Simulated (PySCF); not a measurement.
HSe, charge -1, singlet, at a GFN2-xTB geometry (a state made from the parent by changing its charge) (in this run its highest filled SCF level lies above zero, so its values depend strongly on the basis, on diffuse functions most of all); PBE/6-311G** in PySCF.

Input for PySCF:
```python
from pyscf import gto, scf, dft

mol = gto.M(
    atom='''
Se   -0.00000000   -0.00000000   -0.03928507
H     0.00000000    0.00000000    1.33569224
''',
    basis='6-311g**',
    charge=-1,
    verbose=4,
)

mf = dft.RKS(mol)
mf.xc = 'pbe'
mf.kernel()
```

Q: What does PySCF print? Leave out banner, timings and long lists.

A: 
```
PySCF version 2.14.0

[INPUT] verbose = 4
[INPUT] num. atoms = 2
[INPUT] num. electrons = 36
[INPUT] charge = -1
[INPUT] spin (= nelec alpha-beta = 2S) = 0
[INPUT] symmetry False subgroup None
[INPUT] Mole.unit = angstrom
[INPUT] Symbol           X                Y                Z      unit          X                Y                Z       unit  Magmom
[INPUT]  1 Se     0.000000000000   0.000000000000  -0.039285070000 AA    0.000000000000   0.000000000000  -0.074238023084 Bohr   0.0
[INPUT]  2 H      0.000000000000   0.000000000000   1.335692240000 AA    0.000000000000   0.000000000000   2.524092520307 Bohr   0.0

nuclear repulsion = 13.0853251471328
number of shells = 22
number of NR pGTOs = 92
number of NR cGTOs = 50
basis = 6-311g**
ecp = {}

******** <class 'pyscf.dft.rks.RKS'> ********
method = RKS
initial guess = minao
damping factor = 0
level_shift factor = 0
DIIS = <class 'pyscf.scf.diis.CDIIS'>
diis_start_cycle = 1
diis_space = 8
diis_damp = 0
SCF conv_tol = 1e-09
SCF conv_tol_grad = None
SCF max_cycles = 50
direct_scf = True
direct_scf_tol = 1e-13
XC library pyscf.dft.libxc version 7.1.2
    S. Lehtola, C. Steigemann, M. J. T. Oliveira, and M. A. L. Marques,  SoftwareX 7, 1–5 (2018)
XC functionals = pbe
    J. P. Perdew, K. Burke, and M. Ernzerhof,  Phys. Rev. Lett. 77, 3865 (1996)
    J. P. Perdew, K. Burke, and M. Ernzerhof,  Phys. Rev. Lett. 78, 1396 (1997)
    J. P. Perdew, K. Burke, and M. Ernzerhof,  Phys. Rev. Lett. 77, 3865 (1996)
    J. P. Perdew, K. Burke, and M. Ernzerhof,  Phys. Rev. Lett. 78, 1396 (1997)
radial grids:
    Treutler-Ahlrichs [JCP 102, 346 (1995); DOI:10.1063/1.469408] (M4) radial grids

becke partition: Becke, JCP 88, 2547 (1988); DOI:10.1063/1.454033
pruning grids: <function nwchem_prune>
grids dens level: 3
symmetrized grids: False
atomic radii adjust function: <function treutler_atomic_radii_adjust>
small_rho_cutoff = 0
Set gradient conv threshold to 3.16228e-05
Initial guess from minao.
tot grids = 30232
init E= -2398.84560403864
  HOMO = -0.248056923290876  LUMO = -0.00925865931861258  gap/eV = 6.49803
cycle= 1 E= -2401.71235478578  delta_E= -2.87  |g|= 1.95  |ddm|= 1.22
  HOMO = 0.130970345851495  LUMO = 0.263919815482681  gap/eV = 3.61774
cycle= 2 E= -2401.73570265184  delta_E= -0.0233  |g|= 0.619  |ddm|= 1.41
  HOMO = 0.0173671173062397  LUMO = 0.215606796893781  gap/eV = 5.39438
cycle= 3 E= -2401.76910844088  delta_E= -0.0334  |g|= 0.221  |ddm|= 1.01
  HOMO = 0.0686771545767196  LUMO = 0.233768405481896  gap/eV = 4.49236
cycle= 4 E= -2401.78135015577  delta_E= -0.0122  |g|= 0.119  |ddm|= 0.489
  HOMO = 0.0580598156764123  LUMO = 0.23094071580656  gap/eV = 4.70433
cycle= 5 E= -2401.78378632247  delta_E= -0.00244  |g|= 0.00334  |ddm|= 0.137
  HOMO = 0.0587163959161487  LUMO = 0.231345985704446  gap/eV = 4.69749
cycle= 6 E= -2401.78378798183  delta_E= -1.66e-06  |g|= 0.00112  |ddm|= 0.00516
  HOMO = 0.058588885102067  LUMO = 0.231208817411417  gap/eV = 4.69723
cycle= 7 E= -2401.78378837925  delta_E= -3.97e-07  |g|= 0.000253  |ddm|= 0.00171
  HOMO = 0.0585940999133478  LUMO = 0.231209453257127  gap/eV = 4.69710
cycle= 8 E= -2401.78378839951  delta_E= -2.03e-08  |g|= 1.82e-05  |ddm|= 0.000304
  HOMO = 0.0585944080820936  LUMO = 0.2312124149727  gap/eV = 4.69718
cycle= 9 E= -2401.78378839962  delta_E= -1.14e-10  |g|= 1.7e-06  |ddm|= 2.55e-05
  HOMO = 0.0585949394436155  LUMO = 0.231212579926955  gap/eV = 4.69717
Extra cycle  E= -2401.78378839962  delta_E= 1.82e-12  |g|= 1.95e-06  |ddm|= 6.69e-06
converged SCF energy = -2401.78378839962
```
